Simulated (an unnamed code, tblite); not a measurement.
Cost and result up the ladder for trans-[Co(CN)2(NH3)4]+ (C₂H₁₂CoN₆⁺) (21 atoms). Total charge 1; singlet. Geometry: r2SCAN-D4/def2-SVP.

Cartesian coordinates in Å:
```
Co 0.000 0.000 0.000
C 1.072 -1.059 1.164
N 1.738 -1.709 1.873
C -1.072 1.059 -1.164
N -1.734 1.707 -1.878
N 1.586 0.351 -1.127
H 1.329 0.567 -2.096
H 2.236 -0.442 -1.125
H 2.140 1.150 -0.805
N -1.578 -0.360 1.137
H -2.297 0.363 1.034
H -1.324 -0.436 2.127
H -2.040 -1.246 0.914
N 0.407 1.610 1.075
H 1.284 1.510 1.598
H -0.311 1.818 1.774
H 0.463 2.451 0.493
N -0.417 -1.600 -1.084
H -1.357 -1.550 -1.489
H -0.337 -2.465 -0.538
H 0.212 -1.719 -1.883
```

The unnamed code on 4 threads of Arm Neoverse V2 on a shared host. Times are rough, summed over both states, and most runs start from the orbitals of an earlier one. No level here is sound enough to serve as a yardstick. The other state is a quintet at its own geometry.

The 6-31G sets use Cartesian d functions. The xTB rows come from tblite. B3LYP takes the VWN-RPA correlation. The name describes the singlet; other states may take another shape.

Run but left out: HF/6-31G (singlet: restricted singlet, unstable in another Hartree–Fock run and untested here); HF/def2-SVP, MP2/def2-SVP (singlet: restricted singlet, unstable towards broken spin symmetry).

xTB has no spin-polarisation term.

```
                          level  functions  wall time
                       GFN2-xTB         53          –
                       GFN1-xTB         65          –
                 B3LYP-D4/6-31G        125       15 s
BLYP-D4/def2-TZVP (with forces)        365       28 s
 PBE-D4/def2-TZVP (with forces)        365       31 s
              PBE0-D4/def2-TZVP        365    1.8 min
```

(1) Estimate what each level gives for the quintet − singlet (eV).

Results:

(1) 
```json
{"level": "GFN2-xTB", "quintet − singlet (eV)": "3.09", "remarks": "–"}
{"level": "GFN1-xTB", "quintet − singlet (eV)": "4.64", "remarks": "–"}
{"level": "B3LYP-D4/6-31G", "quintet − singlet (eV)": "1.78", "remarks": "restricted SCF unstable in HF (singlet)"}
{"level": "BLYP-D4/def2-TZVP (with forces)", "quintet − singlet (eV)": "2.42", "remarks": "restricted SCF unstable in HF (singlet)"}
{"level": "PBE-D4/def2-TZVP (with forces)", "quintet − singlet (eV)": "2.58", "remarks": "restricted SCF unstable in HF (singlet)"}
{"level": "PBE0-D4/def2-TZVP", "quintet − singlet (eV)": "1.80", "remarks": "restricted SCF unstable in HF (singlet)"}
```
